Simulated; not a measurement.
Reactions of GeH₃NO (`[NH2][Ge][OH]`).

Computed with an electronic-structure code on PBE0-D4/def2-TZVP structures; ΔE is electronic, products minus reactants. CCSD(T)/CBS is the MP2 limit (def2-TZVPP, def2-QZVPP) plus CCSD(T) − MP2 in def2-TZVPP, frozen cores. This one scheme is used for every species, atoms too. DFT in def2-TZVPP. B3LYP here is the variant with VWN-RPA as its local correlation; programs differ in this. No spin–orbit coupling; open shells (•) take unrestricted orbitals. Spin–orbit coupling would lower the free atoms: a little for O; clearly for Ge. For Br, Ge outer-core shells are correlated without core-valence functions, so the limit isn't a true one: a few kJ/mol of doubt a bond, and 10 to 20 or more in all where bonds break to atoms. Scalar relativity is left out up to krypton. One conformer a species, not always the lowest.

| reaction | PBE-D4 (kcal/mol) | HF/CBS(def2) (kcal/mol) | B3LYP-D4 (kcal/mol) | PBE0-D4 (kcal/mol) |
| --- | --- | --- | --- | --- |
| `[NH2][Ge][OH]` + `CCC(C)=O` → `C[CH2][Ge][NH2]` + `CC(=O)O` | 12.0 | 15.6 | 14.0 | 12.1 |
| `[NH2][Ge][OH]` + HCl → `[OH][Ge][Cl]` + NH₃ | -18.9 | -18.5 | -18.8 | -18.7 |
| `[NH2][Ge][OH]` + HBr → `[OH][Ge][Br]` + NH₃ | -21.1 | -20.2 | -20.7 | -20.9 |
| `[NH2][Ge][OH]` + HBr → `[NH2][Ge][Br]` + H₂O | -15.6 | -14.7 | -15.2 | -16.3 |
| `[NH2][Ge][OH]` + H₂ → `[NH2][GeH]` + H₂O | 15.8 | 12.1 | 16.0 | 14.2 |
| `[NH2][Ge][OH]` → Ge• + 3 H• + N• + O• | 497.1 | 308.1 | 485.6 | 478.5 |
| `[NH2][Ge][OH]` + CH₃OH → `C[O][Ge][OH]` + NH₃ | -8.7 | -6.8 | -9.0 | -7.7 |
| `[NH2][Ge][OH]` + H–F → `[OH][Ge][F]` + NH₃ | -17.0 | -18.8 | -17.7 | -16.0 |
| `[NH2][Ge][OH]` + CH₃OH → `C[O][Ge][NH2]` + H₂O | -1.8 | 0.0 | -1.7 | -1.6 |
| `[NH2][Ge][OH]` + HCl → `[NH2][Ge][Cl]` + H₂O | -13.2 | -12.8 | -13.0 | -13.8 |

Question: Give the CCSD(T)/CBS values in the same order. (Best estimate.)

Answer: Computed: 14.4, -17.1, -19.1, -15.0, 15.0, 487.8, -8.4, -15.1, -2.5, -12.8 kcal/mol.

Largest T1 diagnostic: 0.015, for `C[O][Ge][OH]`.

Wall times of runs on species here (2 to 13 atoms): PBE-D4/def2-TZVPP single point (19 runs), 0.1 to 3 s each on 2 to 4 threads; B3LYP-D4/def2-TZVPP single point (19 runs), 0.1 to 4.3 s each on 2 to 4 threads; CCSD(T)/def2-QZVPP single point (10 runs), 0.15 to 87 s each on 2 threads, plus one NVIDIA H100 GPU for 2 of the runs; PBE0-D4/def2-TZVP vibrational analysis (18 runs), 0.15 s to 2.9 min each on 2 to 4 threads. They ran on various AMD EPYC, Arm Neoverse and Intel Xeon processors (where recorded). Some hosts and some GPUs were shared, and the program was a development build.
